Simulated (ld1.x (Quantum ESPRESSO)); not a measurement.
# Transferability test, ultrasoft potential for Bk (Z = 97)

- Element: berkelium
- Generator: ld1.x (Quantum ESPRESSO) 7.5
- Type: ultrasoft
- Functional: PBE
- Relativity: fully relativistic
- Frozen core: [Xe] 4f14 5d10 5f8
- Valence charge: 11
- Reference configuration: 6s2 6p6 6d1 7s2 7p0
- Partial waves: 6s (bound): rcut 2.10, rcutus 2.25 bohr; 7s (bound): rcut 2.10, rcutus 2.25 bohr; 6p (bound): rcut 2.15, rcutus 2.35 bohr; 7p (bound, empty): rcut 2.15, rcutus 2.35 bohr; 6d (bound): rcut 3.45, rcutus 4.20 bohr; 6d channel at 1 Ry: rcut 3.45, rcutus 4.20 bohr
- Local potential: all-electron potential smoothed inside 2.00 bohr (lloc = -1)
- Core correction: Bessel-smoothed model core, default radius (core density twice the valence density)
- Augmentation charge: PSQ, inside the norm-conserving radii

Open shells are filled in proportion to 2j + 1 (rel_dist='average').

Energies are relative to the spin-unpolarised reference configuration 6s2 6p6 6d1 7s2 7p0; without spin polarisation the order of configurations can differ from experiment. Not all tests gave a result: test run stopped at test 4 of 7 (negative rho).

Its overlap operator is not positive definite in a basis up to 400 Ry (lowest eigenvalue p1/2 -0.06), so the file is unfit for use: the generalised eigenproblem breaks down once the basis is large enough, and its test numbers describe a broken file.

```tsv
valence configuration	charge	ΔE all-electron (eV)	error AE − PS (meV)
6s2 6p6 6d1 7s1 7p0	+1	7.264	-18
6s2 6p6 6d1 7s0 7p0	+2	20.288	-139
6s2 6p6 6d0 7s0 7p0	+3	39.086	-466
```

Levels in the configuration 6s2 6p6 6d1 7s0 7p0:

```tsv
level	all-electron (eV)	pseudo (eV)
6s j=1/2	-71.779	-72.414
6p j=1/2	-50.306	-50.774
6p j=3/2	-37.537	-37.808
6d j=3/2	-15.058	-15.227
6d j=5/2	-14.212	-14.346
```

The ghost test of this file was not conclusive.

Time and hardware: the run behind this took 3.2 s (wall time) on one thread (processor not recorded).
